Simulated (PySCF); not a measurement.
Stepwise substitution at one centre (In N(CH3)2-I). Isolated molecules, 0 K electronic values unless said otherwise. One relaxed conformer stands for each flexible species; it need not be the lowest. Strings in code marks are SMILES.

Calculation: ωB97X-D3(BJ)/def2-TZVP // PBE0-D3(BJ)/def2-SVP (PySCF). Delta-SCF ions had no search for a lower state. Excitations are Tamm–Dancoff values on a coarser integration grid. The basis has no diffuse functions, so Rydberg states are missing or too high.

```csv
species,S1 oscillator strength,S1 excitation (TDA) (eV),vertical ionisation energy (Delta-SCF) (eV)
0 of 3 N(CH3)2 replaced by I (`C[N](C)[In]([N](C)C)[N](C)C`),___,___,7.65
"1 of 3 N(CH3)2 replaced by I (`C[N](C)[In]([I])[N](C)C` (C–N–In–I torsion -178°, I–In–N–C torsion 2°))",___,4.01,7.92
2 of 3 N(CH3)2 replaced by I (`[In]([I])([I])[N](C)C` (C–N–In–I torsion 180°)),0.003,3.87,8.18
3 of 3 N(CH3)2 replaced by I (`[In]([I])([I])[I]`),0.000,4.26,10.18
```

### Question
Complete the blanks.

### Answer

- 0 of 3 N(CH3)2 replaced by I (`C[N](C)[In]([N](C)C)[N](C)C`), S1 oscillator strength: 0.011
- 0 of 3 N(CH3)2 replaced by I (`C[N](C)[In]([N](C)C)[N](C)C`), S1 excitation (TDA) (eV): 4.38
- 1 of 3 N(CH3)2 replaced by I (`C[N](C)[In]([I])[N](C)C` (C–N–In–I torsion -178°, I–In–N–C torsion 2°)), S1 oscillator strength: 0.000
